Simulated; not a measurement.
Species: Po. Configuration: [Xe] 4f14 5d10 6s1 6p5 (not the ground configuration).

Method: scalar-relativistic Kohn-Sham, PBE, spin-polarised, spherical densities, finite nucleus; open shells are filled with parallel spins first (spin-orbit coupling, left out, can overturn this in heavy ions); Fermi nuclear charge, rms radius 5.5628 fm; computed with a radial shooting solver on a logarithmic mesh with Libxc functionals.

Energy parts (eV):
| part | energy |
|---|---|
| total | -603685.80 |
| kinetic | 686643.77 |
| electron-nucleus | -1510215.18 |
| Hartree | 230842.22 |
| exchange-correlation | -10956.61 |

Orbitals (lengths in bohr, moments of r in powers of bohr):
orbital,occ.,eigenvalue (eV),<r>
1s up,1,-93212.28,0.01554
1s down,1,-93212.23,0.01554
2s up,1,-16826.18,0.06539
2s down,1,-16826.15,0.06539
2p up,3,-14359.28,0.05968
2p down,3,-14359.25,0.05968
3s up,1,-4085.158,0.1687
3s down,1,-4085.127,0.1687
3p up,3,-3382.439,0.1711
3p down,3,-3382.407,0.1711
3d up,5,-2685.925,0.1551
3d down,5,-2685.896,0.1551
4s up,1,-951.3439,0.3701
4s down,1,-951.2939,0.3701
4p up,3,-721.0322,0.3954
4p down,3,-720.9769,0.3954
4d up,5,-460.6619,0.4143
4d down,5,-460.5983,0.4143
4f up,7,-174.8569,0.4290
4f down,7,-174.7866,0.4290
5s up,1,-173.4660,0.8095
5s down,1,-173.3365,0.8094
5p up,3,-107.9130,0.9208
5p down,3,-107.7555,0.9197
5d up,5,-34.9504,1.174
5d down,5,-34.5423,1.166
6s up,1,-18.4320,2.033
6s down,0,-17.1477,2.038
6p up,3,-6.7590,2.714
6p down,2,-5.6411,2.803

The highest occupied level is 6p down at -5.641 eV. The configuration is held as typed, so some empty levels lie below it. The spin density at the nucleus is 401.2 e/bohr^3 (1s 0.8, 2s 0.6, 3s 0.3, 4s 0.0, 5s 0.4, 6s 399.2). Summed over all electrons, <r^2> = 78.13 bohr^2, which gives a Langevin (diamagnetic) susceptibility term of -61.9 x 10^-6 cm^3/mol.

Time and hardware: the calculation behind this took 0.23 s on one thread (processor not recorded).
